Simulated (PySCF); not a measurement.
V(NH2)F3 (doublet state).
Z-matrix (Å and degrees, PBE0-D3(BJ)/def2-SVP geometry), rows numbered from 1:
```
V 
N   1  1.7845
H   2  1.0188  1  122.46
H   2  1.0187  1  125.33  3  -179.56
F   1  1.7233  2  103.39  3    -2.34
F   1  1.7184  2  107.12  3  -118.15
F   1  1.7185  2  107.19  3   114.22
```

The hyperfine couplings belong to this conformer and change with its torsions.

As a line formula: V(NH2)F3, `[NH2][V]([F])([F])[F]` [radical].

Method: UKS PBE0, IGLO-III on F N, def2-TZVP with uncontracted s and p shells and three added tight s functions on V, pcH-1 on H, non-relativistic, mean-field spin-orbit, GIAO (PySCF 2.14.0). Isolated species at its PBE0-D3(BJ)/def2-SVP geometry, gas phase. Stability of the SCF solution: not tested.

(1) What are g_iso and the isotropic 51V coupling of V1?

(2) For one electron spin and this one nucleus (I = 7/2, g_N = 1.4711), compare first-order, second-order and exact resonance fields at 9.497 GHz.

(3) What levels remain at zero field?

## Answers

(1) g_iso = 1.97610 and a = -156.33 MHz, or -5.652 mT (Mulliken spin population +1.05).

(2) First order: B = B0 − a·mI with B0 = 343.374 mT. Second order subtracts a²[I(I+1) − mI²]/(2B0). The exact fields come from the Breit–Rabi levels of H = g μB B Sz − g_N μN B Iz + a S·I.

| mI | first order (mT) | second order (mT) | exact (mT) | exact − first order |
| --- | --- | --- | --- | --- |
| −7/2 | 323.590 | 323.427 | 323.426 | -0.164 |
| −5/2 | 329.243 | 328.801 | 328.800 | -0.443 |
| −3/2 | 334.895 | 334.267 | 334.266 | -0.629 |
| −1/2 | 340.548 | 339.826 | 339.826 | -0.722 |
| +1/2 | 346.200 | 345.479 | 345.478 | -0.721 |
| +3/2 | 351.852 | 351.224 | 351.224 | -0.628 |
| +5/2 | 357.505 | 357.063 | 357.064 | -0.441 |
| +7/2 | 363.157 | 362.994 | 362.996 | -0.161 |

(3) F = I ± 1/2 = 4 and 3, at a·I/2 = -273.6 MHz and −a(I+1)/2 = +351.8 MHz, that is |a|(I + 1/2) = 625.3 MHz apart; F = 4 lies lower.

Other couplings of abundant isotopes, left aside here: 1 × 1H 41 MHz, 1 × 1H 37 MHz, 1 × 14N 13 MHz, 3 × 19F 13 MHz.

Nuclei that the bonding pattern makes equivalent are averaged, as if the motion that swaps them (rotation, inversion, ring flip) were fast. H3 and H4 aren't averaged: N2 is flat or nearly so (angle sum 360°), and its turn about the short N2–V1 bond (1.78 Å) is taken as slow. The three 19F nuclei of mean +13.2 MHz run from 4.8 to 28.8 MHz in the frozen geometry.

Run time: the PySCF run behind this (7 atoms in its input) needed 2.1 min of wall time on one thread of Arm Neoverse V2, with a peak memory of 1 GiB. The host was shared, so the time is rough.
